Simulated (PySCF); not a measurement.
Stepwise substitution at one centre (Sn OCH3-C2H5). All species are isolated molecules in the gas phase. One relaxed conformer stands for each flexible species; it need not be the lowest. Strings in code marks are SMILES.

Level of theory: PBE-D3(BJ)/def2-TZVP // PBE0-D4/def2-SVP run with PySCF 2.14.0. All candidates: neutral, multiplicity 1. 

HOMO: -5.92 eV
LUMO: -1.75 eV
HOMO–LUMO gap: 4.17 eV

Question: Name which member has these values.
(A) `C[CH2][Sn]([O]C)([O]C)[O]C`
(B) `C[CH2][Sn]([CH2]C)([O]C)[O]C`
(C) `C[O][Sn]([O]C)([O]C)[O]C`
(D) `C[CH2][Sn]([CH2]C)([CH2]C)[CH2]C`

Answer: A, `C[CH2][Sn]([O]C)([O]C)[O]C`. The others give `C[O][Sn]([O]C)([O]C)[O]C`: -6.34 eV, -2.65 eV, 3.69 eV; `C[CH2][Sn]([CH2]C)([CH2]C)[CH2]C`: -5.87 eV, -0.21 eV, 5.66 eV; `C[CH2][Sn]([CH2]C)([O]C)[O]C`: -5.64 eV, -1.01 eV, 4.63 eV
